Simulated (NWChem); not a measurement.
System: bifluoride (HF$_{2}$ anion); SMILES of its parts F.[F-]

Input file for NWChem:

```
start job
memory heap 200 mb stack 900 mb global 1100 mb
charge -1
geometry units angstroms
  F      0.000000     0.000000    -1.150289
  H      0.000000     0.000000     0.000000
  F      0.000000     0.000000     1.150289
end
basis spherical
  F library def2-svp
  H library def2-svp
end
dft
  xc becke88 lyp
  iterations 150
end
driver
  maxiter 120
end
task dft optimize
task dft freq
```

Sets without diffuse functions describe the anion's extra electron poorly. The highest occupied level is positive, so the extra electron may be held by the finite basis.

The level has its own optimisation; frequencies are unscaled.

Problem. Give the results of this calculation. (BLYP/def2-SVP.) Quantities: highest harmonic frequency (cm⁻¹); lowest (cm⁻¹); zero-point energy (kcal/mol).

Solution. 
```
Item                               Value
---------------------------------  -----
highest harmonic frequency (cm⁻¹)   1541
lowest (cm⁻¹)                        574
zero-point energy (kcal/mol)         6.6
```
